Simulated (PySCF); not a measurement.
Changes within a family of molecules, several properties at once.

PySCF, wB97X-D/def2-SVPD, density fitting, gas phase; each molecule at its own PBE0-D3(BJ)/def2-SVP geometry, one conformer. Singlet excitations by full TDDFT with frozen cores and triplets by Tamm–Dancoff TDDFT. 

Reference: `B[C@@H]1BCCC1`, with HOMO energy -10.26 eV, LUMO energy 0.59 eV, lowest singlet excitation 5.73 eV, lowest triplet excitation 5.18 eV and mean polarisability 73.6 au.

Changes against it:

```
           molecule  Δ HOMO energy (eV)  Δ LUMO energy (eV)  Δ lowest singlet excitation (eV)  Δ lowest triplet excitation (eV)  Δ mean polarisability (au)
 B1CCC[C@@H]1C1CCC1               +0.70               +0.61                             -0.07                             +0.04                       +29.5
B1CCC[C@@H]1n1cccc1               +2.38               +0.01                             -1.07                             -0.74                       +35.3
  CC(C)O[C@H]1BCCC1               +1.15               +0.56                             -0.25                             -0.07                       +26.8
     CS[C@@H]1BCCC1               +2.16               +0.33                             -0.93                             -0.54                       +18.7
      C[C@@H]1BCCC1               +0.44               +0.65                             +0.01                             +0.09                        -1.8
B1CCC[C@H]1c1ccccc1               +1.74               +0.38                             -0.57                             -1.04                       +52.7
 [SiH3]O[C@H]1BCCC1               +0.64               +0.37                             -0.30                             -0.19                       +15.4
```

Rows whose labels were lost:

```tsv
row	Δ HOMO energy (eV)	Δ LUMO energy (eV)	Δ lowest singlet excitation (eV)	Δ lowest triplet excitation (eV)	Δ mean polarisability (au)
P	+0.93	+0.73	+0.13	+0.22	+14.8
Q	+1.95	+0.37	-0.32	-1.47	+46.5
R	+1.43	+0.44	-0.46	-0.84	+11.1
```

Question: Which row belongs to which of `B1CCC[C@@H]1c1cccs1`, `COC[C@H]1BCCC1` and `C=C[C@@H]1BCCC1`?

Answer: P = `COC[C@H]1BCCC1`, Q = `B1CCC[C@@H]1c1cccs1` and R = `C=C[C@@H]1BCCC1`. P and Q are told apart most clearly by the mean polarisability (+14.8 against +46.5 au); P and R are told apart most clearly by the lowest triplet excitation (+0.22 against -0.84 eV); Q and R are told apart most clearly by the mean polarisability (+46.5 against +11.1 au).

Question: Which row has the smallest HOMO–LUMO gap and which the largest, and does the HOMO or the LUMO shift more there?

Answer: Smallest, counted from the reference: `B1CCC[C@@H]1n1cccc1`, -2.37 eV (HOMO +2.38, LUMO +0.01), the larger shift being that of the HOMO. Largest: `C[C@@H]1BCCC1`, +0.21 eV (HOMO +0.44, LUMO +0.65), the larger shift being that of the LUMO.

Question: Fit a straight line for the change of the HOMO energy against that of the lowest singlet excitation over the labelled rows, and test it on P, Q and R.

Answer: Over the 7 labelled rows the slope is -1.8 eV/eV, the intercept +0.50 eV, r = -0.96 and the standard error 0.23 eV. P: predicted +0.26, computed +0.93 eV; Q: predicted +1.07, computed +1.95 eV; R: predicted +1.33, computed +1.43 eV. The mean miss is 0.55 eV, against 0.38 eV for guessing the labelled rows' mean: the line is of no use for them.

Cost: 11 timed runs behind this (TDDFT wB97X-D/def2-SVPD; inputs of 16 to 24 atoms) took 96 s to 14 min of wall time each (median 4.5 min), on one thread of various Arm Neoverse processors. The hosts were shared, so the times are rough.
